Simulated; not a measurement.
Results of a calculation; reference values are marked as such.
The lithium ion Li2+, 1 electrons, occupied as 1s1.

Level of theory: scalar-relativistic Kohn-Sham, r2SCAN, spin-polarised, spherical densities, finite nucleus; open shells are filled with parallel spins first; meta-GGA in the generalised Kohn-Sham scheme; Fermi nuclear charge, rms radius 2.444 fm (a radial shooting solver on a logarithmic mesh with Libxc functionals).

Energy parts (Ry):
total: -9.00143
kinetic: 9.00363
electron-nucleus: -18.00440
Hartree: 1.87132
exchange-correlation: -1.87199

Orbitals (lengths in bohr, moments of r in powers of bohr; r(90%) holds 90 % of the orbital's charge):
orbital  occ.  eigenvalue (Ry)   <r^4>  r(90%)  <1/r>
1s up       1         -7.76333  0.2871   0.892  3.001

The highest occupied level is 1s up at -105.63 eV. Summed over all electrons, <r^2> = 0.3367 bohr^2, which gives a Langevin (diamagnetic) susceptibility term of -0.267 x 10^-6 cm^3/mol. The electron density at the nucleus is 8.699 e/bohr^3 (large components only). Spin moment in Bohr magnetons: 1. The spin density at the nucleus is 8.699 e/bohr^3 (1s 8.699).

The run behind this took 0.05 s on one thread (processor not recorded).
